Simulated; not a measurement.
Results of a calculation; reference values are marked as such.
The mendelevium ion Md+ inside a hard spherical wall (all orbitals vanish at R), configuration held at [Rn] 5f13 7s1 and not refilled when levels cross. Level of theory: scalar-relativistic Kohn-Sham, PBE, spin-polarised, spherical densities, finite nucleus; open shells are filled with parallel spins first (spin-orbit coupling, left out, can overturn this in heavy ions); Fermi nuclear charge, rms radius 5.89 fm (estimated from 0.836 A^(1/3) + 0.57 fm) (a radial shooting solver on a logarithmic mesh with Libxc functionals). Eigenvalues in eV for spin up, with the zero of energy where the potential of the charges vanishes at infinity; a dash marks a level that is unbound or too diffuse for the functional's potential to be trusted. A positive occupied level is held by the wall or, in an anion where self-interaction has pushed it up, behind a barrier. The pressure on the wall is -dE/dV.

| R (bohr) | E (hartree) | kinetic (hartree) | e(6s) | e(6p) | e(5f) | e(7s) | e(6d, empty) | e(7p, empty) | pressure (GPa) |
|---|---|---|---|---|---|---|---|---|---|
| free | -35608.1747 | 43749.651 | -68.896 | -32.443 | -12.617 | -10.006 | -6.420 | -5.414 | 0 |
| 15 | -35608.1747 | 43749.651 | -68.896 | -32.443 | -12.617 | -10.006 | -6.420 | -5.413 | < 0.0001 |
| 12 | -35608.1747 | 43749.651 | -68.895 | -32.442 | -12.616 | -10.005 | -6.419 | -5.400 | 0.000173 |
| 10 | -35608.1745 | 43749.653 | -68.886 | -32.433 | -12.607 | -9.996 | -6.405 | -5.319 | 0.00440 |
| 8 | -35608.1726 | 43749.674 | -68.804 | -32.354 | -12.526 | -9.901 | -6.293 | -4.863 | 0.0974 |
| 3 | -35606.3646 | 43758.839 | -58.120 | -21.722 | -0.722 | 23.833 | 12.466 | 49.911 | 897 |
| 1.5 | -35540.6170 | 44012.500 | 84.398 | 163.61 | 125.69 | 479.31 | 261.86 | 587.65 | 221000 |

Timing: 7 timed runs behind this needed 0.2 to 0.26 s of wall time each (median 0.24 s), on one thread (processor not recorded).
